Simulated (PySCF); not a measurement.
Isomers of C2H12OSSi4, one GFN2-xTB conformer each. Single-point energies are computed at PBE0/pcSseg-1 (PySCF, gas phase, no added dispersion term), electronic only.

| SMILES | GFN2-xTB relative energy (kcal/mol) |
| --- | --- |
| [SiH3]/C=C(/[SiH3])O[SiH2]S[SiH3] | 0.0 |
| CO[SiH2][Si@@]1([SiH3])[SiH2]CS1 | 36.7 |
| CC(=O)[SiH2][Si@H]([SiH3])S[SiH3] | 44.1 |
| O=C([SiH3])[SiH2][C@@H]([SiH3])S[SiH3] | 71.1 |

Conformers: `[SiH3:1]/[CH:2]=[C:3](/[SiH3:4])[O:5][SiH2:6][S:7][SiH3:8]` with C2–C3–O5–Si6 150°, C3–O5–Si6–S7 -58°, O5–Si6–S7–Si8 -169°; `[CH3:1][O:2][SiH2:3][Si@@:4]1([SiH3:5])[SiH2:6][CH2:7][S:8]1` with C1–O2–Si3–Si4 180°, O2–Si3–Si4–Si5 -46°, Si3–Si4–Si6–C7 113°, Si4–Si6–C7–S8 -7°, Si6–C7–S8–Si4 8°, Si3–Si4–S8–C7 -124°; `[CH3:1][C:2](=[O:3])[SiH2:4][Si@H:5]([SiH3:6])[S:7][SiH3:8]` with C1–C2–Si4–Si5 -162°, C2–Si4–Si5–Si6 -37°, Si4–Si5–S7–Si8 74°; `[O:1]=[C:2]([SiH3:3])[SiH2:4][C@@H:5]([SiH3:6])[S:7][SiH3:8]` with O1–C2–Si4–C5 -27°, C2–Si4–C5–Si6 172°, Si4–C5–S7–Si8 115°.

Q: What does PBE0/pcSseg-1 give for the same structures?

A: 
```tsv
SMILES	PBE0/pcSseg-1 E (Eh)	PBE0/pcSseg-1 (kcal/mol)	GFN2-xTB (kcal/mol)	point group
CO[SiH2][Si@@]1([SiH3])[SiH2]CS1	-1713.96452	0.0	36.7	C1
[SiH3]/C=C(/[SiH3])O[SiH2]S[SiH3]	-1713.96129	2.0	0.0	C1
CC(=O)[SiH2][Si@H]([SiH3])S[SiH3]	-1713.95926	3.3	44.1	C1
O=C([SiH3])[SiH2][C@@H]([SiH3])S[SiH3]	-1713.90105	39.8	71.1	C1
```

GFN2-xTB puts [SiH3]/C=C(/[SiH3])O[SiH2]S[SiH3] lowest instead; measured from each level's own lowest isomer, the values differ by up to 40.8 kcal/mol (CC(=O)[SiH2][Si@H]([SiH3])S[SiH3]: 44.1 against 3.3). As drawn, the lowest has a four-membered ring, an Si–O bond and an Si–Si bond, which the highest lacks; the highest has a C=O bond, which the lowest lacks. Neighbours under 2.5 kcal/mol apart (CO[SiH2][Si@@]1([SiH3])[SiH2]CS1 and [SiH3]/C=C(/[SiH3])O[SiH2]S[SiH3]; [SiH3]/C=C(/[SiH3])O[SiH2]S[SiH3] and CC(=O)[SiH2][Si@H]([SiH3])S[SiH3]) can change places with a better method, another conformer or zero-point energy.

Q: Which frontier levels, dipoles and rotational constants go with these structures?

A: 
```
                                SMILES  HOMO (eV, PBE0/pcSseg-1)  LUMO (eV)  dipole (D)       A, B, C (MHz)
      CO[SiH2][Si@@]1([SiH3])[SiH2]CS1                     -6.40      -1.17        2.52  1131, 537.4, 480.6
     [SiH3]/C=C(/[SiH3])O[SiH2]S[SiH3]                     -7.31      -0.72        1.87  1214, 435.6, 358.0
     CC(=O)[SiH2][Si@H]([SiH3])S[SiH3]                     -6.83      -1.50        3.03  1274, 487.4, 415.9
O=C([SiH3])[SiH2][C@@H]([SiH3])S[SiH3]                     -6.48      -1.83        1.05  1074, 533.9, 402.0
```

Q: As an exercise, what shares would exp(−E/RT) give at 2000 K from these electronic energies alone (no entropy, no degeneracies)?

A: RT = 3.974 kcal/mol: CO[SiH2][Si@@]1([SiH3])[SiH2]CS1 49.1 %, [SiH3]/C=C(/[SiH3])O[SiH2]S[SiH3] 29.5 %, CC(=O)[SiH2][Si@H]([SiH3])S[SiH3] 21.4 %, O=C([SiH3])[SiH2][C@@H]([SiH3])S[SiH3] under 0.1 %.

Time and hardware: 4 timed runs behind this (PBE0/pcSseg-1 NMR shielding; inputs of 20 atoms) took 62 s to 2.1 min of wall time each, on one thread of various Arm Neoverse processors. The hosts were shared, so the times are rough.
